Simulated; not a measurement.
The numbers below are computed, except where a source is named.
Species: the dysprosium ion Dy4+. Configuration: [Kr] 4d10 4f8 5s2 5p4 5d2 (not the ground configuration).

Level of theory: Dirac Kohn-Sham, AM05, spin-unpolarised, spherical densities, finite nucleus; open shells are shared between the two j in proportion to 2j + 1; Fermi nuclear charge, rms radius 5.2218 fm (a radial shooting solver on a logarithmic mesh with Libxc functionals).

Energy parts (eV):
| part | energy |
|---|---|
| total | -330724.73 |
| kinetic | 362657.32 |
| electron-nucleus | -812062.05 |
| Hartree | 125606.04 |
| exchange-correlation | -6926.03 |

Orbitals (lengths in bohr, moments of r in powers of bohr; <r^-3> diverges for s and p1/2; r(max) is where P^2 peaks; r(90%) holds 90 % of the orbital's charge):
orbital     occ.  eigenvalue (eV)   r(max)  <r^-3>  r(90%)   <1/r>
1s1/2          2        -53604.57  0.01338       -  0.0383   74.50
2s1/2          2        -8973.546  0.07627       -   0.139   17.85
2p1/2          2        -8539.981  0.05742       -   0.123   17.83
2p3/2          4        -7740.930  0.06344   10990   0.132   15.61
3s1/2          2        -2045.035   0.2159       -   0.344   6.517
3p1/2          2        -1855.501   0.2032       -   0.337   6.436
3p3/2          4        -1689.635   0.2159    2363   0.355   5.872
3d3/2          4        -1362.843   0.1708   399.9   0.327   5.755
3d5/2          6        -1326.600   0.1744   352.6   0.333   5.616
4s1/2          2        -452.3236   0.4942       -   0.760   2.735
4p1/2          2        -377.4532   0.4971       -   0.784   2.630
4p3/2          4        -339.9407   0.5241   535.2   0.827   2.436
4d3/2          4        -216.2670   0.5283   77.69   0.898   2.222
4d5/2          6        -209.4108   0.5370   67.47   0.914   2.175
4f5/2    3.42857         -60.8901   0.5248   10.67    1.24   1.701
4f7/2    4.57143         -59.8595   0.5295   10.29    1.26   1.683
5s1/2          2         -99.2787    1.127       -    1.76   1.087
5p1/2    1.33333         -77.2057    1.212       -    1.95  0.9819
5p3/2    2.66667         -71.2504    1.282   84.69    2.06  0.9182
5d3/2        0.8         -40.7509    1.580   8.121    2.70  0.7022
5d5/2        1.2         -40.0430    1.607   7.055    2.74  0.6899
6s1/2          0         -33.9702    2.557       -    3.84  0.4777
6p1/2          0         -27.7992    2.875       -    4.33  0.4239
6p3/2          0         -26.5291    3.014   18.41    4.51  0.4046

The highest occupied level is 5d5/2 at -40.043 eV. The electron density at the nucleus is 7.382e+05 e/bohr^3.

The run behind this needed 0.18 s (wall time) on one thread (processor not recorded).
